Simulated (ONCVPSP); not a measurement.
# Configuration tests for Ra (Z = 88) (ONCV)

```json
{"Element": "radium", "Generator": "ONCVPSP 4.0.1", "Type": "optimised norm-conserving Vanderbilt (ONCV)", "Functional": "Wu-Cohen", "Relativity": "non-relativistic", "Frozen core": "[Xe] 4f14 5d10", "Valence charge": "10", "Reference configuration": "6s2 6p6 7s2", "Partial waves": "6s+7s: rc 3.20 bohr, ncon 3, nbas 6, qcut 4 1/bohr, 2 projectors; 6p: rc 2.80 bohr, ncon 4, nbas 9, qcut 4.1 1/bohr, 1 projector; d scattering state at 0.26 Ha: rc 3.15 bohr, ncon 3, nbas 7, qcut 2.9 1/bohr, 2 projectors, debl 1.4 Ha", "Local potential": "polynomial inside 2.10 bohr (lpopt 5, dvloc0 0 Ha)", "Core correction": "none"}
```

In the d channel the program set the typed energies aside and used 0.050, 1.450 Ha.

Energies are relative to the spin-unpolarised reference configuration 6s2 6p6 7s2; without spin polarisation the order of configurations can differ from experiment.

| valence configuration | charge | ΔE all-electron (eV) | error AE − PS (meV) |
| --- | --- | --- | --- |
| 6s2 6p6 7s0 | +2 | 13.951 | -0.2 |
| 6s2 6p6 7s1.5 | +0.5 | 1.982 | 0.0 |
| 6s2 6p6 6d0.5 7s1.5 | 0 | 0.236 | -0.7 |

Q: What are ΔE and the potential's error for 6s2 6p6 7s1?

A: ΔE = 4.944 eV all-electron; the error (AE − PS) is -0.1 meV.

Levels in the configuration 6s2 6p6 6d0.5 7s1.5:

```
level  all-electron (eV)  pseudo (eV)
   6s            -27.755      -27.774
   6p            -16.497      -16.503
   7s             -2.719       -2.720
   6d             -2.166       -2.163
```

Note: no bound ghost flagged; GHOST(+) flagged for s at 25.0 eV.

The ONCVPSP run behind this took 3.8 s of wall time on one thread (processor not recorded).
